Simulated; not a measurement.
Neutral thulium, configuration [Kr] 4d10 4f13 5p6 6s2 5f2 (not the ground configuration).

Calculated with a radial shooting solver on a logarithmic mesh with Libxc functionals: scalar-relativistic Kohn-Sham, BLYP, spin-polarised, spherical densities, finite nucleus; open shells are filled with parallel spins first (spin-orbit coupling, left out, can overturn this in heavy ions); Fermi nuclear charge, rms radius 5.2256 fm.

Energy parts (eV):
part                      energy
total                 -369047.01
kinetic                401043.21
electron-nucleus      -905609.50
Hartree                143277.78
exchange-correlation    -7758.50

Orbitals (lengths in bohr, moments of r in powers of bohr; <r^-3> diverges for s and p1/2; r(max) is where P^2 peaks; r(90%) holds 90 % of the orbital's charge):
orbital,occ.,eigenvalue (eV),<r^-3>,r(90%),<r^2>,r(max)
1s down,1,-59304.75,-,0.0363,0.0005485,0.01261
1s up,1,-59304.75,-,0.0363,0.0005485,0.01261
2s up,1,-10024.12,-,0.131,0.008515,0.07189
2s down,1,-10024.11,-,0.131,0.008515,0.07189
2p up,3,-8854.985,15130,0.123,0.006943,0.05854
2p down,3,-8854.977,15130,0.123,0.006943,0.05854
3s up,1,-2268.715,-,0.324,0.05581,0.2032
3s down,1,-2268.271,-,0.324,0.05580,0.2032
3p up,3,-1914.584,3281,0.329,0.05625,0.2002
3p down,3,-1914.141,3282,0.329,0.05624,0.2001
3d up,5,-1476.934,433.5,0.311,0.04686,0.1632
3d down,5,-1476.595,433.6,0.311,0.04684,0.1632
4s up,1,-464.1697,-,0.716,0.2803,0.4644
4s down,1,-463.2366,-,0.716,0.2803,0.4644
4p up,3,-347.8895,740.8,0.770,0.3184,0.4858
4p down,3,-346.9740,740.4,0.770,0.3185,0.4858
4d up,5,-193.3560,82.16,0.861,0.3802,0.5015
4d down,5,-192.4610,82.10,0.861,0.3805,0.5015
5s up,0,-73.7800,-,1.73,1.620,1.081
5s down,0,-73.3384,-,1.73,1.626,1.082
5p up,3,-45.8248,101.9,2.04,2.210,1.226
5p down,3,-45.4969,101.1,2.04,2.221,1.228
4f up,7,-24.4190,11.84,1.30,0.7482,0.4962
4f down,6,-23.6214,11.77,1.31,0.7594,0.4966
5d up,0,-13.8907,5.717,3.14,4.911,1.658
5d down,0,-13.7320,5.649,3.15,4.938,1.665
6s up,1,-12.7532,-,4.32,10.17,2.709
6s down,1,-12.6271,-,4.32,10.17,2.710
5f up,2,-0.4655,0.02100,15.2,113.4,8.466

The highest occupied level is 5f up at -0.465 eV. The configuration is held as typed, so some empty levels lie below it. Summed over all electrons, <r^2> = 277.5 bohr^2, which gives a Langevin (diamagnetic) susceptibility term of -220 x 10^-6 cm^3/mol. The density falls to 0.001 e/bohr^3 at r = 4.71 bohr.

The run behind this took 0.43 s on one thread (processor not recorded).
